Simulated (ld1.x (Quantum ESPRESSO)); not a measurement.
## Building the PAW potential for helium (He) (PBE, scalar-relativistic).

Input for ld1.x (Quantum ESPRESSO) 7.5:

```
&input
   title='He', zed=2., rel=1, dft='PBE', iswitch=3,
   config='[He] 2p-2',
   nld=2, rlderiv=0.65, eminld=-3.0, emaxld=5.0, deld=0.02
 /
 &inputp
   pseudotype=3, lpaw=.true., tm=.true., lloc=-2, rcloc=0.55,
   nlcc=.false.,
   which_augfun='BESSEL', rmatch_augfun=0.35,
   file_pseudopw='He.UPF', file_wfcaegen='ae.wfc', file_wfcncgen='nc.wfc', file_beta='beta', file_chi='chi', file_wfcusgen='us.wfc'
 /
4
1S  1  0   2.00   0.00  0.55  0.60  0.0
1S  1  0   0.00  -0.35  0.55  0.60  0.0
2P  2  1  -2.00   0.40  0.45  0.50  0.0
2P  2  1  -2.00   1.20  0.45  0.50  0.0
 &test
   configts(1)='1s2'
 /
```

Command:

```bash
ld1.x < He.in > He.out
```

Output (shortened: banner, matrices, multipoles, cross overlaps and the repeated all-electron block are left out):

```
Program LD1 v.7.5
     --------------------------- All-electron run ----------------------------

     He
     scalar relativistic calculation

     atomic number is  2.00
     dft =PBE   lsd =0 sic =0 latt =0  beta=0.20 tr2=1.0E-14
     Exchange-correlation= PBE
                           (   1   4   3   4   0   0   0)
     mesh = 985 r(mesh) = 100.16840 a.u. xmin = -7.00 dx = 0.01250
     1 Ry =  13.60569312 eV, c = 137.03599908

     n l     nl                  e(Ry)          e(Ha)          e(eV)
     1 0     1S 1( 2.00)        -1.1586        -0.5793       -15.7639

     final scf error:  5.1E-15 reached in  28 iterations

     Etot =      -5.786174 Ry,      -2.893087 Ha,     -78.724912 eV

     Ekin =       5.712663 Ry,       2.856331 Ha,      77.724739 eV
     Encl =     -13.459996 Ry,      -6.729998 Ha,    -183.132572 eV
     Eh   =       4.053675 Ry,       2.026837 Ha,      55.153052 eV
     Exc  =      -2.092516 Ry,      -1.046258 Ha,     -28.470131 eV

     normalization and overlap integrals

     s(1S/1S) =  1.000000  <r> =   0.9458  <r2> =    1.2546  r(max) =   0.5595

     ------------------------ End of All-electron run ------------------------

     --------------------- Generating PAW atomic setup --------------------

      Generating local potential from pseudized AE potential:
      Matching radius rcloc =   0.5500
      Enforcing V''(0)=0 (lloc=-2)

      Local pseudo, rcloc= 0.553 Estimated cut-off energy=    95.77 Ry

      Computing core charge for PAW:
      Integrated core pseudo-charge :   0.00
      Wfc-us  1S rcutus= 0.596  Estimated cut-off energy=   125.80 Ry
      Wfc-us  1S rcutus= 0.596  Estimated cut-off energy=   127.94 Ry
      Wfc-us  2P rcutus= 0.500  Estimated cut-off energy=   271.92 Ry
      Wfc-us  2P rcutus= 0.500  Estimated cut-off energy=   272.68 Ry

     Required augmentation: BESSEL   radius:    0.350000
     Suggested rho cutoff for augmentation: 438.90 Ry

     Estimated PAW energy =   -5.786183 Ryd

     ------------------- End of pseudopotential generation -------------------

     Computing logarithmic derivative in   0.64605
     Computing logarithmic derivative in   0.64605
     Computing the partial wave expansion
     R is outside the sphere for l=    0 j= 0.00
     R is outside the sphere for l=    0 j= 0.00
     R is outside the sphere for l=    1 j= 0.00
     R is outside the sphere for l=    1 j= 0.00

     ---------------------- Testing the pseudopotential ----------------------

     He
     scalar relativistic calculation

     atomic number is  2.00   valence charge is  2.00
     dft = SLA  PW   PBX  PBC   lsd =0 sic =0 latt =0  beta=0.20 tr2=1.0E-14
     mesh = 985 r(mesh) = 100.16840 xmin = -7.00 dx = 0.01250

     n l     nl             e AE (Ry)        e PS (Ry)    De AE-PS (Ry)
     1 0     1S   1( 2.00)       -1.15863       -1.15865        0.00002

     eps = 1.1E-17  iter =  4

     Etot =      -5.786174 Ry,      -2.893087 Ha,     -78.724912 eV
     Etotps =    -5.786238 Ry,      -2.893119 Ha,     -78.725779 eV

     Ekin =       5.712602 Ry,       2.856301 Ha,      77.723911 eV
     Encl =     -13.460006 Ry,      -6.730003 Ha,    -183.132712 eV
     Ehrt =       4.053685 Ry,       2.026843 Ha,      55.153200 eV
     Ecxc =      -2.092520 Ry,      -1.046260 Ha,     -28.470178 eV

     ---------------------- End of pseudopotential test ----------------------
```

Generation and configuration tests took about 0.58 s on one core of a shared server CPU.
